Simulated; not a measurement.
`N#[C][GeH2][SH]`, charge 0, multiplicity 1.

Give a relaxed structure at PBE0-D4/def2-TZVP. (An estimate is asked.)

Computed: 
```xyz
7

N     1.7170    1.1725    1.6792
C     1.1497    0.5921    0.8622
Ge    0.1746   -0.3888   -0.4820
S    -1.8163    0.5217   -0.7480
H     0.0972   -1.8328    0.0163
H     0.9255   -0.2347   -1.8024
H    -2.2477    0.1699    0.4749
```

Wall times of runs on this molecule (7 atoms): PBE0-D4/def2-TZVP relaxation, 15 s; PBE0-D4/def2-TZVP vibrational analysis, 61 s. They ran on 2 threads of Intel Xeon 6975P-C. The hosts were shared, and the program was a development build.
